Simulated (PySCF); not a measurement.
Several orderings of computed values.

All species are isolated and taken at one optimised geometry, non-relativistic unless stated; the electronic structure was computed with PySCF and density fitting.

The conformers computed, where there is a choice (atom-mapped SMILES and torsion angles):
- `[CH2:1][C:2]([CH3:3])([CH3:4])[CH:5]([Cl:6])[Cl:7]`: C1–C2–C5–Cl6 180°
- `[CH:1]#[C:2][Si:3]([OH:4])[CH2:5][CH3:6]`: C2–Si3–C5–C6 55°, H–O4–Si3–C2 52°
- `[CH:1]#[C:2][Si@H:3]([OH:4])[CH:5][CH3:6]`: C2–Si3–C5–C6 143°, H–O4–Si3–C2 -59°
- `[CH3:1][N+:2]([CH3:3])[SiH2:4][OH:5]`: C1–N2–Si4–O5 177°, H–O5–Si4–N2 180°
- `[CH3:1][CH:2][CH2:3][S:4](=[O:5])(=[O:6])[O:7][CH3:8]`: C1–C2–C3–S4 78°, C2–C3–S4–O5 76°, C3–S4–O7–C8 -87°
- `[O:1]=[c:2]1[cH:3][c:4]([CH:5]([F:6])[F:7])[cH:8][cH:9][o:10]1`: C3–C4–C5–F6 124°
- `[CH3:1][CH2:2][O:3][C@@H:4]([CH3:5])[S@:6](=[O:7])[O-:8]`: C1–C2–O3–C4 165°, C2–O3–C4–C5 175°, O3–C4–S6–O7 -166°

**Question.** Rank by isotropic g value, lowest first (unrestricted B3LYP/pcH-1, mean-field spin–orbit at GFN2-xTB geometries).
A. `[CH2]C(C)(C)C(Cl)Cl` [radical]
B. `C#C[Si@H](O)[CH]C` [radical]
C. `C#C[Si](O)CC` [radical]
D. `[SiH2]([N+](C)C)O` [radical]

**Answer.** C (2.00204), B (2.00262), A (2.00300), D (2.00380).

**Question.** Rank by smallest rotational constant, highest first (GFN2-xTB).
A. `C=C=C=O`
B. `[CH2]C(C)(C)C(Cl)Cl` [radical]
C. `C[CH]CS(=O)(=O)OC` [radical]
D. `C#C[Si@H](O)[CH]C` [radical]
E. `CCO[C@@H](C)[S@](=O)[O-]`
F. `C[N+](C)[SiH2]O` [radical]
G. `[O-][C]1C=C1` [radical]
H. `O=c1cc(C(F)F)cco1`

**Answer.** G (6.391 GHz), A (4.160 GHz), F (2.165 GHz), D (1.419 GHz), B (1.150 GHz), C (1.089 GHz), E (0.886 GHz), H (0.699 GHz).

**Question.** By how much do the two ends of that ranking differ?

**Answer.** By 5.692 GHz, between `[O-][C]1C=C1` [charge -1 and doublet state] and `O=c1cc(C(F)F)cco1`.

Timing: 9 timed runs behind this (inputs of 6 to 17 atoms) took 4.1 s to 2.4 min of wall time each (median 48 s), on one thread of various AMD EPYC, Arm Neoverse and Intel Xeon processors (where recorded). Some hosts were shared with other jobs, which can slow a run.
